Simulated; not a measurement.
Results of a calculation; reference values are marked as such.
The nobelium ion No78+, 24 electrons, occupied as [Ar] 3d6 (the NIST ground configuration). Level of theory: Dirac Kohn-Sham, exchange-only PBE, spin-unpolarised, spherical densities, finite nucleus; open shells fill j = l - 1/2 first; Fermi nuclear charge, rms radius 5.9 fm (estimated from 0.836 A^(1/3) + 0.57 fm) (a radial shooting solver on a logarithmic mesh with Libxc functionals).

Normalised radial functions P(r) = r R(r) (large component), r in bohr:

| r | 2p3/2 | 3p3/2 |
|---|---|---|
| 0.0006118 | 0.0126 | 0.0074 |
| 0.0007593 | 0.0187 | 0.0109 |
| 0.0009424 | 0.0277 | 0.0161 |
| 0.00117 | 0.0409 | 0.0238 |
| 0.00144 | 0.0594 | 0.0346 |
| 0.001787 | 0.0872 | 0.0507 |
| 0.002218 | 0.1274 | 0.0740 |
| 0.002753 | 0.1852 | 0.1075 |
| 0.003417 | 0.2675 | 0.1550 |
| 0.00424 | 0.3833 | 0.2216 |
| 0.005263 | 0.5439 | 0.3134 |
| 0.006531 | 0.7625 | 0.4375 |
| 0.008106 | 1.0529 | 0.6004 |
| 0.009981 | 1.4117 | 0.7982 |
| 0.01239 | 1.8717 | 1.0446 |
| 0.01537 | 2.4127 | 1.3200 |
| 0.01908 | 3.0038 | 1.5931 |
| 0.02368 | 3.5828 | 1.8063 |
| 0.02939 | 4.0533 | 1.8734 |
| 0.03648 | 4.2961 | 1.6886 |
| 0.04527 | 4.2021 | 1.1579 |
| 0.05618 | 3.7235 | 0.2539 |
| 0.06917 | 2.9553 | -0.8720 |
| 0.08585 | 2.0093 | -2.0465 |
| 0.1066 | 1.1380 | -2.8582 |
| 0.1322 | 0.5146 | -3.0045 |
| 0.1641 | 0.1762 | -2.4648 |
| 0.2037 | 0.0428 | -1.5584 |
| 0.2528 | 0.0068 | -0.7318 |
| 0.3138 | 0.0006 | -0.2409 |
| 0.3894 | 0.0000 | -0.0514 |

2p3/2: eigenvalue -27876 eV, 0 radial nodes, <r> = 0.0494 bohr, 90 % of the charge inside 0.0804 bohr. 3p3/2: eigenvalue -11204.4 eV, 1 radial node at r = 0.0591 bohr, <r> = 0.131 bohr, 90 % of the charge inside 0.196 bohr.

Timing: the run behind this took 0.07 s (wall time) on one thread (processor not recorded).
